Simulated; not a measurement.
The numbers below are computed, except where a source is named.
Ionisation ladder of chlorine, from Cl I to Cl X. Each ion is in the ground configuration listed by NIST, and IE = E(next ion) - E(this ion). Code: a radial shooting solver on a logarithmic mesh with Libxc functionals. Model: Dirac Kohn-Sham, BLYP, spin-unpolarised, spherical densities, point nucleus; open shells fill j = l - 1/2 first.

Cl I: configuration [Ne] 3s2 3p5; E (hartree) -461.63248; IE, Delta-SCF (eV) 13.676; <r> HOMO (bohr) 1.85; IE, NIST (eV) 12.968; kind exp.; error (eV) +0.708
Cl II: configuration [Ne] 3s2 3p4; E (hartree) -461.12989; IE, Delta-SCF (eV) 25.229; <r> HOMO (bohr) 1.71; IE, NIST (eV) 23.814; kind exp.; error (eV) +1.415
Cl III: configuration [Ne] 3s2 3p3; E (hartree) -460.20275; IE, Delta-SCF (eV) 38.088; <r> HOMO (bohr) 1.61; IE, NIST (eV) 39.8; kind semi-emp.; error (eV) -1.712
Cl IV: configuration [Ne] 3s2 3p2; E (hartree) -458.80304; IE, Delta-SCF (eV) 52.258; <r> HOMO (bohr) 1.52; IE, NIST (eV) 53.2; kind semi-emp.; error (eV) -0.982
Cl V: configuration [Ne] 3s2 3p1; E (hartree) -456.88259; IE, Delta-SCF (eV) 67.206; <r> HOMO (bohr) 1.44; IE, NIST (eV) 67.7; kind semi-emp.; error (eV) -0.474
Cl VI: configuration [Ne] 3s2; E (hartree) -454.41281; IE, Delta-SCF (eV) 97.753; <r> HOMO (bohr) 1.31; IE, NIST (eV) 96.94; kind semi-emp.; error (eV) +0.813
Cl VII: configuration [Ne] 3s1; E (hartree) -450.82045; IE, Delta-SCF (eV) 114.68; <r> HOMO (bohr) 1.27; IE, NIST (eV) 114.20; kind exp.; error (eV) +0.5
Cl VIII: configuration [Ne]; E (hartree) -446.60614; IE, Delta-SCF (eV) 349.64; <r> HOMO (bohr) 0.401; IE, NIST (eV) 348.31; kind exp.; error (eV) +1.3
Cl IX: configuration [He] 2s2 2p5; E (hartree) -433.75705; IE, Delta-SCF (eV) 405.19; <r> HOMO (bohr) 0.387; IE, NIST (eV) 400.85; kind exp.; error (eV) +4.3
Cl X: configuration [He] 2s2 2p4; E (hartree) -418.86650; IE, Delta-SCF (eV) 463.46; <r> HOMO (bohr) 0.375; IE, NIST (eV) 456.7; kind semi-emp.; error (eV) +6.8

Reference values: NIST Atomic Spectra Database (exp. = measured, semi-emp. = semi-empirical, theory = theoretical value adopted there). Errors are taken from the NIST values before rounding. The ionisation energy per charge of the ion left behind rises most, in proportion, at Cl VIII ([Ne]), from 16.382 to 43.705 eV. Against the entries that are not theoretical the mean signed error is +0.9 % and the largest +5.9 %. Spin polarisation and multiplet splitting are left out, so open shells lie too high by an amount that depends on their filling.

Beside tabulated values, note that spin-unpolarised runs miss the spin-polarisation part of the exchange energy of open shells.

Timing: 11 timed runs behind this took 0.05 to 4 s of wall time each (median 0.07 s), on one thread (processor not recorded).
